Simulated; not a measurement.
Isolated molecules relaxed with PBE0-D4/def2-TZVP; ΔE leaves out vibrations. CCSD(T)/CBS adds triple-zeta CCSD(T) − MP2 to the extrapolated MP2 energy (def2 sets, frozen cores). This one scheme is used for every species. DFT in def2-TZVPP. Each species was taken in one conformer, which may not be the lowest. Close contacts that the SMILES don't draw, and that count in the energies: Al···S 2.49 Å in `CSC[CH2][AlH2]`.

Reaction (substitution at a C–C bond): `CSC[CH2][AlH2]` + CH₃OH → `COCSC` + `[CH3][AlH2]`

`CSC[CH2][AlH2]`:

Z-matrix (Å, degrees):
```
C
S 1 1.797
H 1 1.090 2 107.1
H 1 1.090 2 109.9 3 -118.4
H 1 1.090 2 110.2 3 119.1
C 2 1.836 1 103.9 3 -174.2
Al 2 2.493 1 109.6 3 -96.9
C 6 1.527 2 104.4 1 135.5
H 6 1.093 2 109.1 1 -99.0
H 6 1.092 2 106.1 1 18.0
H 7 1.604 2 99.3 1 -8.7
H 7 1.593 2 112.9 1 119.3
H 8 1.094 6 110.4 2 80.9
H 8 1.092 6 111.1 2 -159.9
```

CH₃OH:

```xyz
6

C     0.008   -0.031   -0.355
O    -0.572    0.089    0.924
H    -0.810   -0.087   -1.073
H     0.612   -0.942   -0.456
H     0.631    0.833   -0.614
H     0.131    0.138    1.574
```

`COCSC`:

```xyz
13

C    -0.359    0.810   -1.771
O     0.101    1.124   -0.479
C    -0.708    0.627    0.539
S    -0.671   -1.169    0.754
C     1.037   -1.352    1.286
H    -1.359    1.229   -1.945
H    -0.398   -0.273   -1.927
H     0.342    1.255   -2.477
H    -0.369    1.100    1.463
H    -1.765    0.874    0.376
H     1.232   -2.420    1.386
H     1.716   -0.935    0.543
H     1.201   -0.870    2.251
```

`[CH3][AlH2]`:

Z-matrix (Å, degrees):
```
C
Al 1 1.950
H 1 1.093 2 112.5
H 1 1.093 2 112.6 3 123.1
H 1 1.097 2 109.5 3 -118.4
H 2 1.590 1 120.6 3 29.8
H 2 1.590 1 120.6 3 -151.5
```

Question: Is it downhill or uphill in electronic energy at CCSD(T)/CBS, and by how much? (Best estimate.)

Answer: The calculation gave: Uphill: ΔE = +55.4 kJ/mol.

Question: What do these levels give: PBE-D4, PBE0-D4, ωB97X-V, B2PLYP, PBE, MP2/def2-TZVPP, SCS-MP2/def2-TZVPP, CCSD/def2-TZVPP, CCSD(T)/def2-TZVPP, HF/def2-QZVPP, MP2/def2-QZVPP, HF/CBS(def2)? (Best estimate.)

Answer: Computed: PBE-D4 53.0, PBE0-D4 57.4, ωB97X-V 48.9, B2PLYP 42.8, PBE 48.3, MP2/def2-TZVPP 57.4, SCS-MP2/def2-TZVPP 51.6, CCSD/def2-TZVPP 49.9, CCSD(T)/def2-TZVPP 52.1, HF/def2-QZVPP 32.6, MP2/def2-QZVPP 59.3, HF/CBS(def2) 32.6 kJ/mol.

Largest T1 diagnostic among the species: 0.011.

From PBE to PBE0 (25 % exact exchange), in def2-TZVPP and without D4, ΔE moves by +5.1 kJ/mol. In def2-TZVPP, CCSD(T) changes the Hartree–Fock value by +19.5 kJ/mol (the triples alone add +2.3 kJ/mol) and MP2 changes it by +24.8 kJ/mol.

Wall-clock times of runs on species here (6 to 14 atoms): PBE-D4/def2-TZVPP single point (4 runs), 1.3 to 3.6 s each on 2 to 4 threads; PBE0-D4/def2-TZVPP single point (4 runs), 1.2 to 4.1 s each on 2 to 4 threads; PBE0-D4/def2-TZVP relaxation (4 runs), 4.3 to 37 s each on 2 to 4 threads; MP2/def2-QZVPP single point (2 runs), 31 to 37 s each on 4 threads; CCSD(T)/def2-TZVPP single point (4 runs), 6 s to 15 min each on 2 to 4 threads; CCSD(T)/def2-QZVPP single point (2 runs), 87 s to 6.2 min each on 2 threads. They ran on Arm Neoverse V1 or Arm Neoverse V2 (where recorded). Some hosts were shared, and the program was a development build.
